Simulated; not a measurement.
A geometry optimisation was started from the structure below. GeH4, multiplicity 3.

```xyz
5

Ge     0.0149    -0.0148    -0.0180
H     -0.6085    -0.8573    -1.0898
H      0.5687    -0.8543     1.1380
H     -1.0626     0.9018     0.5532
H      1.0875     0.8245    -0.5834
```
Charge 0, spin multiplicity 3.

### Question
Where does a relaxation with r2SCANh/def2-TZVP, unrestricted as run take it?

### Answer
After 19 energy evaluations the energy has fallen by 103.0 kcal/mol and it ends as separated GeH3 + H (closest contact H3···H4 4.1 Å), SMILES [GeH3].[H]. Against the intended bonding: No longer counted as bonds: Ge1–H3 (1.53 → 4.45 Å). The end point (C1): not converged to a minimum (a soft mode at 28i cm⁻¹ is left).

Final geometry:
```xyz
5

Ge    -0.4263     0.6314    -0.8847
H     -0.6863    -0.8217    -1.2968
H      1.1891    -1.7087     2.5427
H     -1.1515     0.9783     0.4200
H      1.0750     0.9205    -0.7813
```

At this level the state lies 86.7 kcal/mol above the end found at multiplicity 1. At the end point <S²> = 2.00. Which piece holds the spin is not read from the run. Distances between the pieces and their soft modes are only loosely converged. Bonds are judged by distance (1.2 times the sum of covalent radii, 1.32 for bridging hydrogen, 1.5 where pieces are held stiffly; atoms across a flat four-ring of two O, N, S or halogen bridges, and doubly bridged s-block atoms, are not joined).
